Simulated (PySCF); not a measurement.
PySCF input for Zn(Me)(OMe) (C2H6OZn), SMILES C[O][Zn][CH3], PBE0/def2-TZVP. Coordinates come from a B3LYP-D3(BJ)/def2-SVP optimisation. The structure was generated by enumeration; whether it is a known compound was not checked. The values are those of a single conformer.

```python
import numpy as np
from pyscf import gto, scf, dft, lo
from pyscf.data import radii
from pyscf.prop.polarizability import rks as pol

mol = gto.M(
    atom='''
    Zn   -0.21853428    0.13971255    0.30388350
    C    -1.52460518    1.14086347    1.32275079
    H    -2.11754215    0.46697932    1.96111261
    H    -2.21648508    1.67611324    0.65357783
    H    -1.02987494    1.88235640    1.96961105
    O     1.03058896   -0.85725791   -0.48890804
    C     1.38455047   -0.90263720   -1.83447190
    H     1.75736737    0.06747921   -2.23103000
    H     2.20299062   -1.63438248   -1.98434650
    H     0.55518943   -1.22121629   -2.50383881
    ''',
    basis='def2-TZVP',
    charge=0,
    spin=0,
    max_memory=1600,
    verbose=4,
)
mf = dft.RKS(mol, xc='pbe0').density_fit(auxbasis='def2-universal-jkfit')
mf.grids.level = 3
mf.conv_tol = 1e-10
mf.max_cycle = 100
mf.kernel()
mf.analyze()

# [left out here: the lines that compute and print the populations, bond orders, multipoles, ESP charges and polarizability]
```

Log of the run:

```
PySCF version 2.14.0

[INPUT] verbose = 4
[INPUT] num. atoms = 10
[INPUT] num. electrons = 56
[INPUT] charge = 0
[INPUT] spin (= nelec alpha-beta = 2S) = 0
[INPUT] symmetry False subgroup None
[INPUT] Mole.unit = angstrom
[INPUT] Symbol           X                Y                Z      unit          X                Y                Z       unit  Magmom
[INPUT]  1 Zn    -0.218534280000   0.139712550000   0.303883500000 AA   -0.412969938029   0.264018455665   0.574256588774 Bohr   0.0
[INPUT]  2 C     -1.524605180000   1.140863470000   1.322750790000 AA   -2.881086238293   2.155919503821   2.499636724152 Bohr   0.0
[INPUT]  3 H     -2.117542150000   0.466979320000   1.961112610000 AA   -4.001574720723   0.882463020636   3.705965732331 Bohr   0.0
[INPUT]  4 H     -2.216485080000   1.676113240000   0.653577830000 AA   -4.188549760385   3.167394977357   1.235083099788 Bohr   0.0
[INPUT]  5 H     -1.029874940000   1.882356400000   1.969611050000 AA   -1.946181579153   3.557138064822   3.722025456417 Bohr   0.0
[INPUT]  6 O      1.030588960000  -0.857257910000  -0.488908040000 AA    1.947530881400  -1.619982668017  -0.923902295698 Bohr   0.0
[INPUT]  7 C      1.384550470000  -0.902637200000  -1.834471900000 AA    2.616421193938  -1.705737097844  -3.466649474211 Bohr   0.0
[INPUT]  8 H      1.757367370000   0.067479210000  -2.231030000000 AA    3.320943029547   0.127517226002  -4.216035675688 Bohr   0.0
[INPUT]  9 H      2.202990620000  -1.634382480000  -1.984346500000 AA    4.163048926786  -3.088535269987  -3.749871421239 Bohr   0.0
[INPUT] 10 H      0.555189430000  -1.221216290000  -2.503838810000 AA    1.049155969953  -2.307764326957  -4.731569610957 Bohr   0.0

nuclear repulsion = 248.10196202987
number of shells = 73
number of NR pGTOs = 281
number of NR cGTOs = 177
basis = def2-TZVP
ecp = {}


******** <class 'pyscf.df.df_jk.DFRKS'> ********
method = DFRKS
initial guess = minao
damping factor = 0
level_shift factor = 0
DIIS = <class 'pyscf.scf.diis.CDIIS'>
diis_start_cycle = 1
diis_space = 8
diis_damp = 0
SCF conv_tol = 1e-10
SCF conv_tol_grad = None
SCF max_cycles = 100
direct_scf = False
XC library pyscf.dft.libxc version 7.1.2
    S. Lehtola, C. Steigemann, M. J. T. Oliveira, and M. A. L. Marques,  SoftwareX 7, 1–5 (2018)
XC functionals = pbe0
    C. Adamo and V. Barone,  J. Chem. Phys. 110, 6158 (1999)
    M. Ernzerhof and G. E. Scuseria,  J. Chem. Phys. 110, 5029 (1999)
radial grids:
    Treutler-Ahlrichs [JCP 102, 346 (1995); DOI:10.1063/1.469408] (M4) radial grids

becke partition: Becke, JCP 88, 2547 (1988); DOI:10.1063/1.454033
pruning grids: <function nwchem_prune>
grids dens level: 3
symmetrized grids: False
atomic radii adjust function: <function treutler_atomic_radii_adjust>
small_rho_cutoff = 0
Set gradient conv threshold to 1e-05
Initial guess from minao.
tot grids = 121808
******** <class 'pyscf.df.df.DF'> ********
auxbasis = def2-universal-jkfit
init E= -1933.73087551859
  HOMO = -0.329364244354283  LUMO = -0.0613476516662601  gap/eV = 7.29310
cycle= 1 E= -1933.87428173758  delta_E= -0.143  |g|= 1.22  |ddm|= 2.26
  HOMO = -0.101441921593292  LUMO = 0.00195408118137076  gap/eV = 2.81355
cycle= 2 E= -1933.05733649562  delta_E= 0.817  |g|= 2.67  |ddm|= 2.03
  HOMO = -0.279194064685218  LUMO = -0.0108957393600234  gap/eV = 7.30077
cycle= 3 E= -1934.05345215584  delta_E= -0.996  |g|= 0.31  |ddm|= 1.54
  HOMO = -0.24517663668448  LUMO = -0.0113613251200915  gap/eV = 6.36244
cycle= 4 E= -1934.06803460845  delta_E= -0.0146  |g|= 0.171  |ddm|= 0.27
  HOMO = -0.260249459459608  LUMO = -0.0134818828076678  gap/eV = 6.71489
cycle= 5 E= -1934.07206917125  delta_E= -0.00403  |g|= 0.0356  |ddm|= 0.0796
  HOMO = -0.259529823424124  LUMO = -0.0115608881959273  gap/eV = 6.74758
cycle= 6 E= -1934.07230374579  delta_E= -0.000235  |g|= 0.00979  |ddm|= 0.0244
  HOMO = -0.260716359672381  LUMO = -0.0115710554566647  gap/eV = 6.77959
cycle= 7 E= -1934.07231944985  delta_E= -1.57e-05  |g|= 0.00125  |ddm|= 0.0057
  HOMO = -0.260850196589937  LUMO = -0.0115933510451583  gap/eV = 6.78262
cycle= 8 E= -1934.07231971762  delta_E= -2.68e-07  |g|= 0.000288  |ddm|= 0.00116
  HOMO = -0.260841255648657  LUMO = -0.011583839612743  gap/eV = 6.78264
cycle= 9 E= -1934.07231973194  delta_E= -1.43e-08  |g|= 0.000125  |ddm|= 0.000232
  HOMO = -0.260821176160224  LUMO = -0.0115810787367962  gap/eV = 6.78217
cycle= 10 E= -1934.0723197356  delta_E= -3.65e-09  |g|= 2.96e-05  |ddm|= 0.000101
  HOMO = -0.260820489099496  LUMO = -0.0115825489211784  gap/eV = 6.78211
cycle= 11 E= -1934.07231973575  delta_E= -1.56e-10  |g|= 1.02e-05  |ddm|= 2.97e-05
  HOMO = -0.260821415992939  LUMO = -0.0115821234395653  gap/eV = 6.78215
cycle= 12 E= -1934.07231973575  delta_E= 4.55e-13  |g|= 3.48e-06  |ddm|= 7.6e-06
  HOMO = -0.260821210474236  LUMO = -0.0115820522582899  gap/eV = 6.78214
Extra cycle  E= -1934.07231973577  delta_E= -2.14e-11  |g|= 6.64e-06  |ddm|= 4.02e-06
converged SCF energy = -1934.07231973577
**** SCF Summaries ****
[...]
MO #177 energy= 43.7991185529925   occ= 0
 ** Mulliken pop on meta-lowdin orthogonal AOs  **
 ** Mulliken pop  **
pop of  0 Zn 1s           1.99998
pop of  0 Zn 2s           1.99975
pop of  0 Zn 3s           1.99929
pop of  0 Zn 4s           0.82805
pop of  0 Zn 5s           0.00748
pop of  0 Zn 6s           0.00088
pop of  0 Zn 2px          1.99997
pop of  0 Zn 2py          1.99997
pop of  0 Zn 2pz          1.99997
pop of  0 Zn 3px          1.99995
pop of  0 Zn 3py          1.99994
pop of  0 Zn 3pz          1.99994
pop of  0 Zn 4px          0.02266
pop of  0 Zn 4py          0.02298
pop of  0 Zn 4pz          0.01499
pop of  0 Zn 5px          0.00647
pop of  0 Zn 5py          0.00423
pop of  0 Zn 5pz          0.00602
pop of  0 Zn 6px          0.00029
pop of  0 Zn 6py          0.00026
pop of  0 Zn 6pz          0.00036
pop of  0 Zn 3dxy         1.97010
pop of  0 Zn 3dyz         1.98341
pop of  0 Zn 3dz^2        1.99545
pop of  0 Zn 3dxz         1.97373
pop of  0 Zn 3dx2-y2      1.99480
pop of  0 Zn 4dxy         0.00063
pop of  0 Zn 4dyz         0.00073
pop of  0 Zn 4dz^2        0.00068
pop of  0 Zn 4dxz         0.00080
pop of  0 Zn 4dx2-y2      0.00144
pop of  0 Zn 5dxy         0.00081
pop of  0 Zn 5dyz         0.00109
pop of  0 Zn 5dz^2        0.00119
pop of  0 Zn 5dxz         0.00108
pop of  0 Zn 5dx2-y2      0.00163
pop of  0 Zn 6dxy         0.00042
pop of  0 Zn 6dyz         0.00041
pop of  0 Zn 6dz^2        0.00035
pop of  0 Zn 6dxz         0.00058
pop of  0 Zn 6dx2-y2      0.00065
pop of  0 Zn 4f-3         0.00000
pop of  0 Zn 4f-2         0.00001
pop of  0 Zn 4f-1         0.00000
pop of  0 Zn 4f+0         0.00000
pop of  0 Zn 4f+1         0.00000
pop of  0 Zn 4f+2         0.00000
pop of  0 Zn 4f+3         0.00000
pop of  1 C 1s            1.99991
pop of  1 C 2s            1.15197
pop of  1 C 3s            0.00406
pop of  1 C 4s            0.00214
pop of  1 C 5s            0.00026
pop of  1 C 2px           1.23861
pop of  1 C 2py           1.19912
pop of  1 C 2pz           1.20036
pop of  1 C 3px           0.00590
pop of  1 C 3py           0.00406
pop of  1 C 3pz           0.00331
pop of  1 C 4px           0.00039
pop of  1 C 4py           0.00032
pop of  1 C 4pz           0.00032
pop of  1 C 3dxy          0.00176
pop of  1 C 3dyz          0.00158
pop of  1 C 3dz^2         0.00045
pop of  1 C 3dxz          0.00183
pop of  1 C 3dx2-y2       0.00074
pop of  1 C 4dxy          0.00040
pop of  1 C 4dyz          0.00040
pop of  1 C 4dz^2         0.00018
pop of  1 C 4dxz          0.00040
pop of  1 C 4dx2-y2       0.00036
pop of  1 C 4f-3          0.00002
pop of  1 C 4f-2          0.00145
pop of  1 C 4f-1          0.00002
pop of  1 C 4f+0          0.00002
pop of  1 C 4f+1          0.00003
pop of  1 C 4f+2          0.00012
pop of  1 C 4f+3          0.00001
pop of  2 H 1s            0.87048
pop of  2 H 2s            0.00332
pop of  2 H 3s            0.00207
pop of  2 H 2px           0.00027
pop of  2 H 2py           0.00032
pop of  2 H 2pz           0.00028
pop of  3 H 1s            0.87107
pop of  3 H 2s            0.00321
pop of  3 H 3s            0.00206
pop of  3 H 2px           0.00034
pop of  3 H 2py           0.00022
pop of  3 H 2pz           0.00031
pop of  4 H 1s            0.87058
pop of  4 H 2s            0.00333
pop of  4 H 3s            0.00208
pop of  4 H 2px           0.00024
pop of  4 H 2py           0.00034
pop of  4 H 2pz           0.00028
pop of  5 O 1s            1.99996
pop of  5 O 2s            1.71868
pop of  5 O 3s            0.00960
pop of  5 O 4s            0.00063
pop of  5 O 5s            0.00006
pop of  5 O 2px           1.80097
pop of  5 O 2py           1.85182
pop of  5 O 2pz           1.45093
pop of  5 O 3px           0.01139
pop of  5 O 3py           0.01220
pop of  5 O 3pz           0.00467
pop of  5 O 4px           0.00059
pop of  5 O 4py           0.00044
pop of  5 O 4pz           0.00018
pop of  5 O 3dxy          0.00186
pop of  5 O 3dyz          0.00078
pop of  5 O 3dz^2         0.00329
pop of  5 O 3dxz          0.00093
pop of  5 O 3dx2-y2       0.00098
pop of  5 O 4dxy          0.00033
pop of  5 O 4dyz          0.00007
pop of  5 O 4dz^2         0.00023
pop of  5 O 4dxz          0.00007
pop of  5 O 4dx2-y2       0.00018
pop of  5 O 4f-3          0.00005
pop of  5 O 4f-2          0.00010
pop of  5 O 4f-1          0.00008
pop of  5 O 4f+0          0.00025
pop of  5 O 4f+1          0.00019
pop of  5 O 4f+2          0.00007
pop of  5 O 4f+3          0.00004
pop of  6 C 1s            1.99991
pop of  6 C 2s            1.01152
pop of  6 C 3s            0.00432
pop of  6 C 4s            0.00138
pop of  6 C 5s            0.00009
pop of  6 C 2px           1.10612
pop of  6 C 2py           1.12597
pop of  6 C 2pz           0.82481
pop of  6 C 3px           0.00315
pop of  6 C 3py           0.00313
pop of  6 C 3pz           0.00797
pop of  6 C 4px           0.00020
pop of  6 C 4py           0.00010
pop of  6 C 4pz           0.00064
pop of  6 C 3dxy          0.00124
pop of  6 C 3dyz          0.00337
pop of  6 C 3dz^2         0.00253
pop of  6 C 3dxz          0.00337
pop of  6 C 3dx2-y2       0.00128
pop of  6 C 4dxy          0.00015
pop of  6 C 4dyz          0.00004
pop of  6 C 4dz^2         0.00014
pop of  6 C 4dxz          0.00005
pop of  6 C 4dx2-y2       0.00022
pop of  6 C 4f-3          0.00041
pop of  6 C 4f-2          0.00023
pop of  6 C 4f-1          0.00004
pop of  6 C 4f+0          0.00070
pop of  6 C 4f+1          0.00050
pop of  6 C 4f+2          0.00002
pop of  6 C 4f+3          0.00036
pop of  7 H 1s            0.90822
pop of  7 H 2s            0.00394
pop of  7 H 3s            0.00223
pop of  7 H 2px           0.00025
pop of  7 H 2py           0.00076
pop of  7 H 2pz           0.00022
pop of  8 H 1s            0.89035
pop of  8 H 2s            0.00463
pop of  8 H 3s            0.00234
pop of  8 H 2px           0.00052
pop of  8 H 2py           0.00048
pop of  8 H 2pz           0.00012
pop of  9 H 1s            0.90824
pop of  9 H 2s            0.00394
pop of  9 H 3s            0.00223
pop of  9 H 2px           0.00063
pop of  9 H 2py           0.00023
pop of  9 H 2pz           0.00037
 [note: PySCF takes these on meta-Lowdin orbitals]
 ** Mulliken atomic charges  **
charge of    0Zn =      1.15659
charge of    1C =     -0.82051
charge of    2H =      0.12326
charge of    3H =      0.12280
charge of    4H =      0.12315
charge of    5O =     -0.87161
charge of    6C =     -0.10399
charge of    7H =      0.08438
charge of    8H =      0.10156
charge of    9H =      0.08437
Dipole moment(X, Y, Z, Debye): -1.17704,  1.10580, -0.04543
Mulliken charges [ 0.487  -0.5798  0.1433  0.1411  0.1436 -0.4713 -0.1663  0.0947  0.1127
  0.0947] spin [0. 0. 0. 0. 0. 0. 0. 0. 0. 0.]
lowdin charges [ 0.5008 -0.5968  0.1296  0.1288  0.1293 -0.1625 -0.4245  0.0963  0.1028
  0.0963] spin [0. 0. 0. 0. 0. 0. 0. 0. 0. 0.]
meta_lowdin charges [ 1.1566 -0.8205  0.1233  0.1228  0.1231 -0.8716 -0.104   0.0844  0.1016
  0.0844] spin [0. 0. 0. 0. 0. 0. 0. 0. 0. 0.]
IAO charges [ 1.282  -0.9675  0.1503  0.1497  0.1502 -0.9266 -0.1806  0.1072  0.1281
  0.1071] spin [0. 0. 0. 0. 0. 0. 0. 0. 0. 0.]
bond order Zn1-C2: Mayer 0.982, Wiberg (Lowdin) 1.152
bond order C2-H3: Mayer 0.958, Wiberg (Lowdin) 0.921
bond order C2-H4: Mayer 0.959, Wiberg (Lowdin) 0.921
bond order C2-H5: Mayer 0.958, Wiberg (Lowdin) 0.921
bond order Zn1-O6: Mayer 0.920, Wiberg (Lowdin) 1.157
bond order Zn1-C7: Mayer 0.028, Wiberg (Lowdin) 0.159
bond order O6-C7: Mayer 0.994, Wiberg (Lowdin) 1.693
bond order C7-H8: Mayer 0.967, Wiberg (Lowdin) 0.940
bond order C7-H9: Mayer 0.968, Wiberg (Lowdin) 0.940
bond order C7-H10: Mayer 0.967, Wiberg (Lowdin) 0.940
dipole / D [-1.177   1.1058 -0.0454] traceless quadrupole (Buckingham) / D A [[-1.8971  3.4273  0.8786]
 [ 3.4273 -1.0032 -1.0164]
 [ 0.8786 -1.0164  2.9003]]
ESP charges [ 0.8629 -1.0985  0.2461  0.2382  0.2461 -0.5925 -0.0923  0.0468  0.0956
  0.0475]
Isotropic polarizability 53.3882776743
 [note: polarizability in bohr^3; the tensor has xx 55.17, yy 49.77, zz 55.23, xy -8.29, xz -11.21, yz 8.02]
```

The run converged.
